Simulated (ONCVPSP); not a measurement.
## Building the ONCV potential for americium (PBE, fully relativistic).

americium, optimised norm-conserving Vanderbilt (ONCV), made with ONCVPSP 4.0.1 (PBE, fully relativistic). Core [Xe] 4f14 5d10 5f7, reference 6s2 6p6 7s1.75 7p0.25. Waves: 6s+7s: rc 0.60 bohr, ncon 4, nbas 8, qcut 16.3 1/bohr, 2 projectors; 6p+7p: rc 2.60 bohr, ncon 4, nbas 7, qcut 6.3 1/bohr, 2 projectors; d scattering state at 0.36 Ha: rc 2.60 bohr, ncon 4, nbas 8, qcut 3.6 1/bohr, 1 projector. Local part: polynomial inside 0.55 bohr (lpopt 5, dvloc0 0 Ha). Core correction: Teter function, fcfact 5.75, rcfact 1.2.

Open shells are filled in proportion to 2j + 1.

Problem. Is a potential produced?

Solution. No. ONCVPSP 4.0.1 stopped with "ERROR pspot: first pseudo wave function has node, program will stop": the optimised pseudo-wave of the first projector has a node, so the radial equation cannot be inverted for a potential. The 6s radius of 0.60 bohr lies inside the outermost node of the all-electron wave at 0.73 bohr. It happened in the s channel.

The ONCVPSP run behind this lasted 0.39 s of wall time on one thread (processor not recorded).
